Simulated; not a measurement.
C3H4BrF can be A, `FC1(Br)CC1`, or B, `C=C(Br)CF`.

Calculated with an electronic-structure code (gas phase, PBE0-D4/def2-TZVP geometries, no zero-point term in ΔE). CCSD(T)/CBS is the MP2 limit (def2-TZVPP, def2-QZVPP) plus CCSD(T) − MP2 in def2-TZVPP, frozen cores. Functionals use def2-TZVPP. B3LYP here is the variant with VWN-RPA as its local correlation; programs differ in this. For Br outer-core shells are correlated without core-valence functions, which leaves a few kJ/mol of doubt a bond. Scalar relativity is left out up to krypton. One conformer a species, not always the lowest.

A:

Z-matrix (Å, degrees):
```
C
Br 1 1.912
C 1 1.476 2 120.4
F 1 1.350 2 111.0 3 -143.3
C 1 1.476 2 120.4 3 73.4
H 3 1.083 1 116.0 2 -141.6
H 3 1.081 1 118.5 2 2.9
H 5 1.081 1 118.5 2 -2.9
H 5 1.083 1 116.0 2 141.6
```

B:

```xyz
9

C     1.372   -0.211   -0.235
C     0.224    0.423   -0.093
Br    0.078    2.299   -0.289
C    -1.093   -0.198    0.231
F    -0.970   -1.559    0.370
H     1.398   -1.287   -0.112
H     2.290    0.310   -0.472
H    -1.485    0.215    1.167
H    -1.814    0.008   -0.567
```

Which isomer does CCSD(T)/CBS put lower? Give the gap. (An estimate is asked.)

The calculation gave: B, by 39.9 kJ/mol.

Give E(B) − E(A) in kJ/mol with B3LYP-D4, B3LYP, BLYP-D4, HF/def2-TZVPP, CCSD/def2-TZVPP, MP2/def2-TZVPP, r2SCAN-D4. (Best estimate.)

The calculation gave: B3LYP-D4 -43.0, B3LYP -42.6, BLYP-D4 -49.2, HF/def2-TZVPP -49.2, CCSD/def2-TZVPP -38.5, MP2/def2-TZVPP -31.7, r2SCAN-D4 -27.7. None reverses the order clearly.

Does the order hold for the free energy at 298.15 K (harmonic terms from PBE0-D4)? (An estimate is asked.)

The program gave: Yes: G(B) − G(A) = -43.0 kJ/mol, for one conformer each.

Largest T1 diagnostic: 0.010.

From PBE to PBE0 (25 % exact exchange), in def2-TZVPP and without D4, E(B) − E(A) moves by +4.7 kJ/mol. In def2-TZVPP, CCSD(T) changes the Hartree–Fock value by +9.9 kJ/mol (the triples alone add −0.8 kJ/mol) and MP2 changes it by +17.5 kJ/mol.

Wall-clock times of runs on species here (9 atoms): BLYP-D4/def2-TZVPP single point (2 runs), 0.7 to 2 s each; PBE0-D4/def2-TZVPP single point (2 runs), 1 to 3 s each; r2SCAN-D4/def2-TZVPP single point (2 runs), 1.4 to 5 s each; MP2/def2-QZVPP single point (2 runs), 7.5 to 23 s each; PBE0-D4/def2-TZVP vibrational analysis (2 runs), 48 s to 2.3 min each; CCSD(T)/def2-TZVPP single point (2 runs), 46 s to 3 min each. They ran on 4 threads of AMD EPYC 9R45 or Arm Neoverse V1. The hosts were shared, and the program was a development build.
